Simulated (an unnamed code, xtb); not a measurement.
**Ranking isomers of C3H6FI**

5 gas-phase structures of C3H6FI, found in a search over its isomers (lower ones may exist). Each was relaxed with GFN2-xTB; where two conformers were screened, the lower at r2SCAN-D4/def2-SVP is listed:

A. `C[C@H](I)CF`, a singlet
B. `CC(C)(F)I`, a singlet
C. `CC[C@H](F)I`, a singlet
D. `FCCCI`, a singlet
E. `C[C@H](F)CI`, a singlet

Estimate their order in r2SCAN-D4/def2-SVP energy at these geometries, lowest first.

Calculated order at r2SCAN-D4/def2-SVP: B (0.0), E (15.0), A (22.2), C (22.5), D (28.1) kJ/mol. Less than 1 kcal/mol parts A and C, so the order within that pair means little.

Energies above the lowest of each column, in kJ/mol; the last columns are at PBE0-D3(BJ)/def2-SVP geometries and were run for some of them only (a dash: not run or not comparable):

```csv
structure,GFN2-xTB,HF/STO-3G,r2SCAN-D4/def2-SVP,PBE0-D3(BJ)/def2-SVP,CCSD(T)/def2-SVP + ΔMP2/def2-TZVPP
B,0.0,0.0,0.0,0.0,0.0
E,3.7,7.0,15.0,8.5,3.6
A,8.1,19.5,22.2,15.0,10.4
C,14.0,5.8,22.5,18.5,–
D,11.3,17.3,28.1,–,–
```

Every level run on B puts it lowest or level with the lowest. Flexible structures stand in one conformer each, not always the lowest. Frequencies (PBE0-D3(BJ)/def2-SVP) were run for A, B, E alone. Atoms past krypton carry core potentials in the def2 sets, without spin–orbit terms. ΔMP2 is the change of the MP2 energy from the smaller to the larger basis.

Over these structures GFN2-xTB departs from r2SCAN-D4/def2-SVP by 4.7 kJ/mol on average once a common shift is removed. The r2SCAN-D4/def2-SVP energy: about 2.6 s on a shared host (unnamed code).

Hardware for the timed runs behind this: 2 threads of Arm Neoverse V1. The machines were shared, and the unnamed code was a development build.
